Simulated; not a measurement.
Problem. Calculated with a radial shooting solver on a logarithmic mesh with Libxc functionals: scalar-relativistic Kohn-Sham, exchange-only LDA, spin-polarised, spherical densities, finite nucleus; open shells are filled with parallel spins first (spin-orbit coupling, left out, can overturn this in heavy ions); Fermi nuclear charge, rms radius of each element as measured or else 0.836 A^(1/3) + 0.57 fm. Response by self-consistent Sternheimer equations with the Hartree and adiabatic exchange-only LDA kernel, the relativistic mass of each level held fixed and spin-orbit coupling left out. For heavy and open-shell atoms this level of theory can miss by tens of per cent. Rank Pu2+, Cf, Am+, Ag, Fm+, Hs3+, Bh+, Pr3+, I (NIST ground configurations) by static dipole polarisability, largest first.

Solution. Cf 132.2, Am+ 60.78, Ag 51.30, Fm+ 49.23, I 36.88, Bh+ 32.70, Pu2+ 17.69, Hs3+ 13.31, Pr3+ 7.481 bohr^3.

Cost: 9 timed runs behind this took 1 to 2 s of wall time each (median 1.8 s), on one thread (processor not recorded).
